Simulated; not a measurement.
Results of a calculation; reference values are marked as such.
All-electron atom: S2+ in [Ne] 3s2 3p2 (the NIST ground configuration).

Code: a radial shooting solver on a logarithmic mesh with Libxc functionals. Model: non-relativistic Kohn-Sham, revPBE, spin-unpolarised, spherical densities, point nucleus.

Energy parts (Ry):
part                       energy
total                  -793.53091
kinetic                 792.59683
electron-nucleus      -1862.96589
Hartree                 326.41678
exchange-correlation    -49.57863

Orbitals (lengths in bohr, moments of r in powers of bohr; <r^-3> diverges for s and p1/2):
| orbital | occ. | eigenvalue (Ry) | <r> | <r^-3> | <r^4> | <1/r> |
|---|---|---|---|---|---|---|
| 1s | 2 | -178.1936 | 0.09727 | - | 0.0004170 | 15.56 |
| 2s | 2 | -17.36449 | 0.4801 | - | 0.1362 | 3.050 |
| 2p | 6 | -13.39453 | 0.4421 | 80.56 | 0.1283 | 2.956 |
| 3s | 2 | -2.88456 | 1.583 | - | 13.13 | 0.8665 |
| 3p | 2 | -2.05547 | 1.768 | 7.326 | 22.18 | 0.7615 |
| 3d | 0 | -0.96128 | 2.404 | 0.3480 | 92.81 | 0.5206 |
| 4s | 0 | -0.86493 | 3.982 | - | 456.7 | 0.3358 |

The highest occupied level is 3p at -27.966 eV. Summed over all electrons, <r^2> = 15.06 bohr^2, which gives a Langevin (diamagnetic) susceptibility term of -11.9 x 10^-6 cm^3/mol. The density falls to 0.001 e/bohr^3 at r = 3.39 bohr. For comparison, the ionisation energy in NIST's Atomic Spectra Database is 34.86 eV (semi-empirical). In exact Kohn-Sham theory the highest level is minus the ionisation energy, but local and semilocal functionals leave it too shallow, through self-interaction and a potential that decays too fast; potentials with the right tail come closer.

Beside tabulated values, note that spin-unpolarised runs miss the spin-polarisation part of the exchange energy of open shells.

Time and hardware: the run behind this took 0.06 s (wall time) on one thread (processor not recorded).
